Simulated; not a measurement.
Reactions of `[OH][AlH][Cl]`.

Calculated with an electronic-structure code (gas phase, PBE0-D4/def2-TZVP geometries, no zero-point term in ΔE). CCSD(T)/CBS adds triple-zeta CCSD(T) − MP2 to the extrapolated MP2 energy (def2 sets, frozen cores). Small cases extrapolate CCSD(T) itself. Functionals use def2-TZVPP. No spin–orbit coupling; open shells (•) take unrestricted orbitals. Spin–orbit coupling would lower the free atoms: a little for F. One conformer a species, not always the lowest. Close contacts that the SMILES don't draw, and that count in the energies: H···Al 1.99 Å in `B[NH][AlH][Cl]`; F···Al 2.04 Å in `[OH][AlH][S]BF`.

```json
{"reaction": "`[OH][AlH][Cl]` + `BN` → `B[NH][AlH][Cl]` + H₂O", "MP2/CBS(def2) (eV)": "0.67", "r2SCAN-D4 (eV)": "0.69", "PBE-D4 (eV)": "0.66"}
{"reaction": "`[OH][AlH][Cl]` + `FC(F)(F)C1=CC(C(F)(F)F)=[O+][Al-]([Cl])([Cl])[O]1` → `[OH][Al-]1([Cl])[O]C(C(F)(F)F)=CC(C(F)(F)F)=[O+]1` + `[Cl][AlH][Cl]`", "MP2/CBS(def2) (eV)": "0.13", "r2SCAN-D4 (eV)": "0.11", "PBE-D4 (eV)": "0.12"}
{"reaction": "`[OH][AlH][Cl]` → H• + `[O][AlH][Cl]`•", "MP2/CBS(def2) (eV)": "5.87", "r2SCAN-D4 (eV)": "5.41", "PBE-D4 (eV)": "5.46"}
{"reaction": "`[OH][AlH][Cl]` + `FBS` → `[OH][AlH][S]BF` + HCl", "MP2/CBS(def2) (eV)": "0.40", "r2SCAN-D4 (eV)": "0.45", "PBE-D4 (eV)": "0.44"}
{"reaction": "`[OH][AlH][Cl]` + H₂O → `[OH][AlH][OH]` + HCl", "MP2/CBS(def2) (eV)": "0.35", "r2SCAN-D4 (eV)": "0.33", "PBE-D4 (eV)": "0.33"}
{"reaction": "`[OH][AlH][Cl]` + `OCCO` → `O[CH2][Al]([OH])[Cl]` + CH₃OH", "MP2/CBS(def2) (eV)": "0.09", "r2SCAN-D4 (eV)": "0.08", "PBE-D4 (eV)": "0.04"}
{"reaction": "`[OH][AlH][Cl]` + dimethylamine → `C[N](C)[AlH][Cl]` + H₂O", "MP2/CBS(def2) (eV)": "0.42", "r2SCAN-D4 (eV)": "0.49", "PBE-D4 (eV)": "0.42"}
{"reaction": "`[OH][AlH][Cl]` + F• → `[O][AlH][Cl]`• + H–F", "MP2/CBS(def2) (eV)": "-0.49", "r2SCAN-D4 (eV)": "-0.55", "PBE-D4 (eV)": "-0.66"}
{"reaction": "`[OH][AlH][Cl]` + HCl → `[Cl][AlH][Cl]` + H₂O", "MP2/CBS(def2) (eV)": "-0.26", "r2SCAN-D4 (eV)": "-0.21", "PBE-D4 (eV)": "-0.23"}
{"reaction": "`[OH][AlH][Cl]` + `N[SiH3]` → `[OH][AlH][NH][SiH3]` + HCl", "MP2/CBS(def2) (eV)": "0.70", "r2SCAN-D4 (eV)": "0.71", "PBE-D4 (eV)": "0.69"}
```

Task: Give the CCSD(T)/CBS values in the same order. (Estimate.)

Result: the program gave: 0.67, 0.11, 5.67, 0.42, 0.34, 0.10, 0.44, -0.51, -0.25, 0.67 eV.

Largest T1 diagnostic: 0.015, for `[OH][Al-]1([Cl])[O]C(C(F)(F)F)=CC(C(F)(F)F)=[O+]1`.

Extrapolated directly: `[OH][AlH][Cl]` + H₂O → `[OH][AlH][OH]` + HCl; `[OH][AlH][Cl]` + HCl → `[Cl][AlH][Cl]` + H₂O.

Wall times of runs on species here (2 to 18 atoms): PBE0-D4/def2-TZVPP single point (20 runs), 0.15 to 5.5 s each on 2 to 11 threads, plus one NVIDIA H100 GPU for 2 of the runs; r2SCAN-D4/def2-TZVPP single point (20 runs), 0.45 to 8 s each on 2 to 11 threads, plus one NVIDIA H100 GPU for 2 of the runs; CCSD(T)/def2-TZVPP single point (20 runs), 0.25 s to 2.5 min each on 2 to 11 threads, plus one NVIDIA H100 GPU for 3 of the runs; PBE0-D4/def2-TZVP vibrational analysis (16 runs), 0.8 s to 2.9 min each on 2 to 4 threads. They ran on various AMD EPYC, Arm Neoverse and Intel Xeon processors (where recorded). Some hosts and some GPUs were shared with other jobs. The program was a development build.
